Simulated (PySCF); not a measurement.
CH5S (SMILES C[SH2+]), charge +1, singlet, at a GFN2-xTB geometry; PySCF with MP2/3-21G.

A correct input:

Input for PySCF:
```python
from pyscf import gto, scf, mp

mol = gto.Mole()
mol.atom = '''
C 
S  1 1.822752
H  1 1.087857 2 107.789678
H  1 1.087857 3 108.837420 2 -116.646874
H  1 1.085368 3 110.456985 4 -121.426296
H  2 1.355131 1 97.919541 5 -47.082523
H  2 1.355131 6 92.996043 1 -98.428800
'''
mol.basis = '3-21g'
mol.charge = 1
mol.spin = 0
mol.verbose = 4
mol.build()

mf = scf.RHF(mol)
mf.kernel()

pt = mp.MP2(mf)
pt.kernel()
print('E(MP2) = %.10f' % pt.e_tot)
```

It converges to -435.96080 Eh.

Edit:
```diff
 '''
-mol.basis = '3-21g'
+mol.basis = '3-211g'
 mol.charge = 1
```

### Question
What does the program do after this edit?

### Answer
The basis name is misspelt as 3-211g. The program stops before any SCF cycle: `KeyError: '3211g'`.

Edit:
```diff
 mol.charge = 1
-mol.spin = 0
+mol.spin = 2
 mol.build()
-mf = scf.RHF(mol)
+mf = scf.UHF(mol)
 mf.kernel()
```

### Question
Predict the outcome of the edited job.

### Answer
The spin was typed as 2, another state of the same parity. The run ends without an error, but with the wrong result: -435.64806 Eh against -435.96080 Eh for the correct input (196.2 kcal/mol). Signs: electrons (alpha, beta) 14, 12 in place of 13, 13; <S^2> 2.01 in place of 0.00; MP2 correlation energy -0.1521 Eh in place of -0.1635 Eh.

Edit:
```diff
 S  1 1.822752
-H  1 1.087857 2 107.789678
+H  7 1.087857 2 107.789678
 H  1 1.087857 3 108.837420 2 -116.646874
```

### Question
What happens when this is run?

### Answer
Row 3 of the Z-matrix refers to an atom that comes later. The program stops before any SCF cycle: `IndexError: list index out of range`.

Edit:
```diff
 mf = scf.RHF(mol)
-mf.kernel()
+mf.kernel
+print('E =', mf.e_tot)
```

### Question
What happens when this is run?

### Answer
mf.kernel was named but not called. The script prints E = 0, as no SCF has run by then; the correlated step runs the SCF itself and ends at -435.96080 Eh, so the printed SCF energy alone is wrong.
